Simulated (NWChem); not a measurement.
```csv
,SMILES,formula,geometry optimised at
A,NB(C)F,CH5BFN,PBE0/def2-SVP
B,[NH2][AlH][NH2],AlN2H5,PBE0/def2-SVP
C,B(P)P,BP2H5,PBE0/def2-SVP
D,[F][Zn][O]C,CH3FOZn,PBE0/def2-SVP
```

Rank by vertical ionisation energy (ΔSCF), lowest first, as NWChem gives it at PBE/def2-SVP. Flexible species stand in one conformer each, which need not be the lowest.

B (8.54 eV), C (8.79 eV), D (9.60 eV), A (10.49 eV)
